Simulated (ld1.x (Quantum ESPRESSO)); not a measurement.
# U: TM semilocal pseudisation with LDA (PZ), scalar-relativistic reference atom.

ld1.x (Quantum ESPRESSO) 7.5 input, shortened:

```
&input
   title='U', zed=92., rel=1, dft='PZ', iswitch=3,
   config='[Rn] 5f3 6d1 7s2 7p0'
 /
 &inputp
   pseudotype=1, tm=.true., lloc=3,
   nlcc=.false.
 /
4
6S  1  0   2.00   0.00  1.50  1.50  0.0
6P  2  1   6.00   0.00  2.20  2.20  0.0
6D  3  2   1.00   0.00  4.05  4.05  0.0
5F  4  3   3.00   0.00  1.90  1.90  0.0
 &test
   configts(1)='5f3 6s2 6p6 6d1 7s2 7p0'
 /
```

Occupied shells without a wave of their own: 7s. They enter only through the test configuration that unscreens the potential.

Poles of the logarithmic derivatives, all-electron (AE) and pseudo (PS). s: poles at 0.2, 3.3 (AE) and 0.2, 3.2 (PS) Ry. p: poles at -1.7, 1.0, 4.5 (AE) and -1.7, 0.9, 4.1 (PS) Ry. d: poles at 0.0, 2.4 (AE) and 0.0, 2.3 (PS) Ry. f: poles at -0.2, 1.6, 4.5 (AE) and -0.2, 1.7, 4.7 (PS) Ry. Test radius 4.41 bohr.

* Cutoffs needed: 80 Ry and 100 Ry (the cutoffs (Ry, on a coarse ladder) from which the occupation-weighted sum of valence levels, in a spherical-Bessel basis at the reference potential, stays within 10 and 1 mRy of its value at 400 Ry)
* Ghost test: no extra level below or beside the all-electron valence levels (s, p, d, f tested); the semilocal form is local in each channel, so this says nothing of the separable form that plane-wave codes build from it (spherical-Bessel basis up to 400 Ry, 20 bohr box)
* Configuration tests: 2 of 9 tests not solved or not reliable; not counted: 5f4 6s2 6p6 6d0 7s1 7p0 (solver errors, printed error -952 eV); 5f3 6s2 6p6 6d1 7s2 7p0 (spin-polarised) (solver errors, printed error -31.1 eV)

Cost: the calculation behind this took 5.3 s on one thread (processor not recorded).
